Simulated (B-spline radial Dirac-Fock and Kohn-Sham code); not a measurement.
# Bk 6p1/2: cross section and angular parameters

System: the Bk atom, configuration [Rn] 5f9 7s2; threshold 37.02 eV (orbital energy of the model). Calculated with a radial atomic solver, using Dirac-Hartree-Slater photoionisation with a Latter tail; cross sections with all multipoles, angular parameters from the dipole term and its interference with E2.

Input of the calculation (task.json; shells as n, l, electrons):

```json
{"items": [{
  "Z": 97,
  "q": 0,
  "cfg": [[1, 0, 2], [2, 0, 2], [2, 1, 6], [3, 0, 2], [3, 1, 6], [3, 2, 10], [4, 0, 2], [4, 1, 6], [4, 2, 10], [4, 3, 14], [5, 0, 2], [5, 1, 6], [5, 2, 10], [5, 3, 9], [6, 0, 2], [6, 1, 6], [7, 0, 2]],
  "A": 247,
  "rrms": 5.8153,
  "do": "xps",
  "hv": [62.6, 75.5, 79.9, 150, 163.0, 181.0, 300, 379.0, 400, 500.0, 567.0, 637.0, 701.0, 766.0, 800, 901.0, 1060.0, 1270.0, 1500.0, 1620.0, 2000, 2540.0, 2700.0, 2940.0, 2984.4, 4000, 7460.0, 9040.0, 9050.0, 15000],
  "edges": {"K": 131556.0, "L1": 25256.0, "L2": 24371.0, "L3": 19435.0, "M1": 6545.0, "M2": 6138.0, "M3": 4976.0, "M4": 4353.0, "M5": 4127.0, "N1": 1748.0, "N2": 1558.0, "N3": 1249.0, "N4": 955.0, "N5": 898.0, "N6": 511.0, "N7": 495.0, "O1": 399.0, "O2": 326.0, "O3": 237.0, "O4": 130.0, "O5": 117.0}
}]}
```

Command: `python xray2_run.py task.json out`

For linearly polarised light dσ/dΩ = σ/(4π) [1 + β P₂(cos θ) + (δ + γ cos²θ) sin θ cos φ], with θ from the polarisation vector and φ the angle between the beam and the projection of the electron momentum on the plane normal to the polarisation.

| hν (eV) | σ (kb) | β | γ | δ |
| --- | --- | --- | --- | --- |
| 62.6 | 1820 | 1.884 | 0.080 | -0.003 |
| 75.5 | 1010 | 1.842 | 0.160 | -0.005 |
| 79.9 | 851 | 1.819 | 0.185 | -0.006 |
| 150 | 131 | 1.260 | 0.339 | -0.002 |
| 163 | 102 | 1.147 | 0.332 | 0.001 |
| 181 | 75.3 | 0.993 | 0.311 | 0.006 |
| 300 | 19.4 | 0.225 | 0.080 | 0.039 |
| 379 | 11.4 | 0.019 | 0.008 | 0.051 |
| 400 | 10.2 | 0.001 | 0.006 | 0.052 |
| 500 | 6.83 | 0.057 | 0.072 | 0.051 |
| 567 | 5.62 | 0.169 | 0.155 | 0.046 |
| 637 | 4.78 | 0.306 | 0.249 | 0.038 |
| 701 | 4.22 | 0.433 | 0.332 | 0.032 |
| 766 | 3.79 | 0.556 | 0.408 | 0.025 |
| 800 | 3.60 | 0.616 | 0.443 | 0.022 |
| 901 | 3.13 | 0.777 | 0.531 | 0.014 |
| 1060 | 2.61 | 0.979 | 0.619 | 0.003 |
| 1270 | 2.13 | 1.171 | 0.668 | -0.006 |
| 1500 | 1.76 | 1.317 | 0.665 | -0.011 |
| 1620 | 1.61 | 1.374 | 0.651 | -0.013 |
| 2000 | ? | ? | ? | ? |
| 2540 | 0.921 | 1.604 | 0.439 | -0.017 |
| 2700 | 0.848 | 1.624 | 0.400 | -0.017 |
| 2940 | 0.755 | 1.649 | 0.345 | -0.017 |
| 2984.4 | 0.739 | 1.652 | 0.335 | -0.017 |
| 4000 | 0.485 | 1.706 | 0.154 | -0.016 |
| 7460 | 0.178 | 1.721 | 0.018 | -0.014 |
| 9040 | 0.127 | 1.707 | 0.082 | -0.013 |
| 9050 | 0.126 | 1.707 | 0.083 | -0.013 |
| 15000 | 0.0477 | 1.640 | 0.523 | -0.006 |

Q: Give the values at 2000 eV.

A: σ = 1.25 kb, β = 1.502, γ = 0.574, δ = -0.016.
